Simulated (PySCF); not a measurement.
Molecule: SMILES C(C#C)[AsH2], C3H5As.

Bonds (- single, = double, # triple, : aromatic): C1#C2, C2-C3, C3-As4. C1 carries H5; C3 carries H6, H7; As4 carries H8, H9.

Frames of a GFN2-xTB Langevin trajectory at 200 K; GIAO PBE0/pcSseg-1 shieldings in PySCF 2.14.0 with density-fitted response routines, gas phase, non-relativistic; equivalent atoms averaged within each frame.

Scale: ¹³C (σref 186.93), ¹H (σref 31.72) vs TMS; AsH3 for ⁷⁵As (σref 1988.70) (reference shieldings calculated alike). The references are static minima.

Q: How do the shifts (ppm) fluctuate along the trajectory?

A: 
```
         time (fs)     C2    C1   C3  As4  H8/H9  H6/H7    H5
optimised geometry   89.8  77.6  7.7  400   3.55   2.17  1.83
               250   89.6  76.0  8.9  358   3.23   2.80  1.62
               425   91.4  80.0  3.8  396   3.46   1.60  2.82
               625   89.9  82.5  8.6  425   3.49   2.65  2.00
               800   89.9  77.5  9.4  522   4.30   1.71  2.56
              1000  100.5  76.0  9.4  358   3.50   3.13  2.67
    mean of frames   92.3  78.4  8.0  412   3.60   2.38  2.33
standard deviation    4.6   2.8  2.4   68   0.41   0.68  0.50
```

5 frames give an uncertainty of the mean of about the standard deviation over 2.2 at best, since frames this close in time may not be independent; classical motion lacks zero-point vibration, and the reference would need the same averaging.

Timing: 6 timed runs behind this (PBE0/pcSseg-1 NMR shielding; inputs of 9 atoms) needed 6.7 to 12 s of wall time each (median 7.5 s), on one thread of Arm Neoverse V1. The hosts were shared with other jobs.
